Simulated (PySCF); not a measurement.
**Static response to an electric field**

Species: B(NCMe)Cl3, C2H3BCl3N.
Cartesian coordinates in Å at the PBE0-D3(BJ)/def2-SVP level; atoms count from 1:
```
atom  x, y, z in Å
B1    -0.0473   -0.0092   -2.0715
N2     0.0128   -0.0067   -0.4880
C3     0.0443   -0.0052    0.6590
C4     0.0752   -0.0062    2.1014
H5    -0.9522   -0.0637    2.4895
H6     0.5490    0.9182    2.4622
H7     0.6468   -0.8755    2.4575
Cl8    1.6953   -0.0060   -2.6090
Cl9   -0.9527    1.5170   -2.5002
Cl10  -0.9466   -1.5395   -2.4964
```

Level: wB97X-D/def2-SVPD (PySCF), static field, nuclei fixed, core orbitals frozen in the response. The polarisability tensor in these axes (au):

```
x    80.01   0.00   0.60
y     0.00  80.03   0.01
z     0.60   0.01 103.47
```

Problem. What are the eigenvalues, a third of the trace, and Δα (Δα² = ½Σ(αi − αj)² over the three pairs)?

Solution. Principal values 79.99, 80.03 and 103.48 au; mean 87.84 au = 13.02 Å³ = 14.48 × 10⁻⁴⁰ C²·m²/J; Δα = 23.47 au (27 % of the mean).

Problem. What is the dipole moment, and where does it point?

Solution. (0.32, 0.01, 9.75) D, 9.75 D in size, pointing from the negative to the positive side. Measured along this direction, the outermost atoms are Cl8, Cl9 and Cl10 at the negative end and H6, H7 and H5 at the positive end.

Problem. Find the Langevin capture rate constant for NH4+ (18.034 u) meeting this molecule (156.942 u), k = 2.342 × 10⁻⁹ cm³/s × √(α in Å³ / reduced mass in u).

Solution. The reduced mass is 16.18 u, so k = 2.10 × 10⁻⁹ cm³/s. The formula leaves out the permanent dipole, which adds to the capture rate.

Problem. How large is μ²/3kT at 298 K beside α?

Solution. In Gaussian units μ²/3kT = 770.32 Å³ against 13.02 Å³, a ratio of 59.18; the Debye molar polarisation (4π/3)N_A(α + μ²/3kT) is 1976.0 cm³/mol, leaving out the vibrational part.

Problem. What depolarisation ratio follows for Rayleigh scattering of linearly polarised light, taking the static tensor?

Solution. ρ = 3Δα²/(45ᾱ² + 4Δα²) = 1652.0/(347184 + 2202.6) = 0.00473.

Problem. Form Σ f/ω² (atomic units) for the 10 lowest TDDFT singlets, given as eV and f, and set it beside the mean polarisability, which is this sum over all singlets: 5.94, 0.0036; 5.94, 0.0037; 6.30, 0.0012; 6.30, 0.0011; 6.30, 0.0003; 6.42, 0.0521; 6.84, 0.0000; 6.90, 0.0015; 6.90, 0.0031; 6.96, 0.0294.

Solution. They add up to 1.66 au, 1.9 % of the 87.84 au; the largest single term is 0.94 au, from the state at 6.42 eV. Terms in order: 0.08, 0.08, 0.02, 0.02, 0.00, 0.94, 0.00, 0.02, 0.05, 0.45 au. Higher excitations give the rest. The strengths listed sum to 0.096.

Problem. Give the eigenvalues of the traceless quadrupole moment Θ = ½Σq(3rr − r²1), origin at the centre of nuclear charge.

Solution. -13.99, -13.97, 27.96 D·Å. The values depend on the origin, since the dipole doesn't vanish. The electronic extent ⟨r²⟩ about the same centre is 1478 bohr², a root-mean-square distance of 2.30 Å for the 78 electrons.

Geometry: PBE0-D3(BJ)/def2-SVP; no solvent, vibrations or thermal averaging.

These values come from a run that also computed excited states. Time: 27 s (grids of density and orbitals included); peak memory 0.88 GiB. Hardware: one thread of an Arm Neoverse V2, shared host.
